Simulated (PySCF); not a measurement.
# Unknown compound

An unknown has the formula C₈H₁₂P₂. Its calculated NMR data are:

1H NMR (400 MHz, computed): δ 6.51 (m, 1H), 5.88 (m, 1H), 5.35 (m, 1H), 2.31 (m, 4H), 2.29 (m, 1H), 2.00 (m, 4H).

13C{1H} NMR (computed): δ 151.7 (CH), 125.7 (CH2), 100.0 (CH), 92.1 (C), 26.6 (CH2, 2C), 23.8 (CH2, 2C).

- NMR shieldings at PBE0/pcSseg-1/GIAO
- geometry: GFN2-xTB
- program: PySCF 2.14
- fast rotation and ring inversion assumed for equivalent nuclei, one computed conformer, gas phase, no relativistic terms

Shifts are taken against calculated references (same method and geometry level): 1H (31.72 ppm), 13C (186.93 ppm) against TMS.

Question: Which candidate is it?
A. CC(C)(C)c1cpcpc1
B. Cc1ccpc(C(C)C)p1
C. C#CP1CCP(C=C)CC1
D. Cc1pccpc1C(C)C
E. Cc1cpc(C(C)C)pc1
F. Cc1pccc(C(C)C)p1

Answer: C. 

1. 6 carbon signals for 8 carbons: some carbons are equivalent by symmetry or fast rotation.
2. Carbon types of the structure: 1 × C, 2 × CH, 5 × CH2, which accounts for all hydrogens.
3. δC 151.7: alkene CH; as expected for a trigonal carbon in a double bond.
4. δC 125.7: terminal =CH2 carbon; as expected for a trigonal carbon in a double bond.
5. δC 100.0: terminal alkyne carbon; the triple bond shields along its axis, which puts it between sp3 and sp2 carbons.
6. δC 92.1: alkyne carbon; sp carbons lie upfield of alkene carbons because the cylindrical π system leaves one tensor component strongly shielded.
7. δH 5.88, 5.35: hydrogen on a terminal =CH2 carbon; a vinylic proton, deshielded by the sp2 carbon and the C=C anisotropy.

The others: Cc1cpc(C(C)C)pc1 would give 4 signals for carbon-bound and other non-exchanging H, not 6; Cc1pccc(C(C)C)p1 would give 7 carbon signals, not 6; Cc1pccpc1C(C)C would give 7 carbon signals, not 6; CC(C)(C)c1cpcpc1 would give 5 carbon signals, not 6; Cc1ccpc(C(C)C)p1 would give 7 carbon signals, not 6.

Splittings by 31P in the carbon and heteronuclear signals aren't shown, as no couplings were computed. Shifts are as computed. Against solution values, carbons near 30 ppm lie about +3 ppm off and those near 130 ppm about +5 ppm. Of 1211 compounds with measured shifts, 218 miss one by over three times the rms of a fit or turn the order of signals round; such compounds aren't used in these exercises. Multiplicities follow the n + 1 count of equivalent neighbours, as no J values were calculated; m marks all less simple cases, F and P coupling included.

Run times: 6 timed runs behind this (PBE0/pcSseg-1 NMR shielding; inputs of 22 atoms) needed 64 s to 2.7 min of wall time each (median 2.1 min), on one thread of Arm Neoverse N1 or Arm Neoverse V2 (where recorded). Some hosts were shared, so the times are rough.
